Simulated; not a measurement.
Reactions of CdH4O2Si (`[OH][Cd][O][SiH3]`).

Isolated molecules relaxed with PBE0-D4/def2-TZVP; ΔE leaves out vibrations. CBS: MP2 limit from def2 TZ/QZ plus the TZ coupled-cluster correction, frozen cores. This one scheme is used for every species. DFT in def2-TZVPP. Elements past krypton have def2 core potentials. For Cd outer-core shells are correlated without core-valence functions, which leaves a few kJ/mol of doubt a bond. Each species was taken in one conformer, which may not be the lowest.

| reaction | PBE-D4 (kcal/mol) | ωB97M-V (kcal/mol) | PBE0-D4 (kcal/mol) | CCSD(T)/CBS(def2) (kcal/mol) |
| --- | --- | --- | --- | --- |
| `[OH][Cd][O][SiH3]` + `CC(=N)O` → `C/C(O)=N\[SiH3]` + `[OH][Cd][OH]` | 11.5 | 14.9 | 13.3 | 14.8 |
| `[OH][Cd][O][SiH3]` + `C1=C[SiH2]O1` → `[SiH3]C1=C[SiH2]O1` + `[OH][Cd][OH]` | 21.2 | 25.8 | 23.8 | 24.9 |
| `[OH][Cd][O][SiH3]` + `[OH][Al]([OH])[F]` → `[OH][Al]([F])[O][SiH3]` + `[OH][Cd][OH]` | -0.3 | 0.4 | 0.1 | -0.4 |
| `[OH][Cd][O][SiH3]` + `F[CH]1[CH2][AlH]1` → `F[CH]1[CH2][Al]1[SiH3]` + `[OH][Cd][OH]` | 14.0 | 22.9 | 17.0 | 21.1 |
| `[OH][Cd][O][SiH3]` + `[SiH3][AlH][SH]` → `[SiH3][AlH][S][SiH3]` + `[OH][Cd][OH]` | 6.6 | 11.0 | 8.2 | 10.3 |
| `[OH][Cd][O][SiH3]` + `C[SiH2]O` → `C[SiH2]O[SiH3]` + `[OH][Cd][OH]` | -0.4 | 0.6 | 0.2 | -0.1 |

Largest T1 diagnostic: 0.017, for `[OH][Cd][OH]`.

Wall-clock times of runs on species here (5 to 12 atoms): PBE-D4/def2-TZVPP single point (14 runs), 0.5 to 6 s each; PBE0-D4/def2-TZVP vibrational analysis (12 runs), 11 s to 6.1 min each. They ran on 2 to 4 threads of various AMD EPYC and Arm Neoverse processors (where recorded). Some hosts were shared, so the times are rough. The program was a development build.
